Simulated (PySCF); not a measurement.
**Correlation energy of Bh⁹³⁺ (bohrium, charge +93)**

[Ne] 3s2 3p2, high-spin 3P determinant. All numbers are calculated (PySCF 2.14, scalar relativity by spin-free X2C-1e, in an uncontracted even-tempered set (16 s from 39 bohr⁻², ratio 2.5; 13 p from 51 bohr⁻², ratio 2.5; 4 d from 190 bohr⁻², ratio 2.7; 4 f from 280 bohr⁻², ratio 2.7)). Frozen: 1s2; 12 electrons correlated; the 18 highest virtual orbitals of each spin left out.

```
  level  correlation energy (mhartree)
   CCSD                        -600.32
    (T)                          -0.14
CCSD(T)                        -600.46
```

Diagnostics: T1 = 6.9e-05, D1 = 0.0003, largest double amplitude 0.011.

Question: Is a single reference adequate?

Answer: Yes, within this model without spin-orbit coupling: T1 lies below 0.03 and no double amplitude reaches 0.07.

At this charge the one-electron X2C treatment keeps the bare 1/r₁₂, with no two-electron picture change or Breit term. The effect here is smaller than on the frozen 1s shell; and a scalar Hamiltonian misses the large spin-orbit splitting of the p shells, which matters for ns² → np² pairs.

Spin-orbit coupling is strong in this species, so the high-spin LS determinant is a model state.
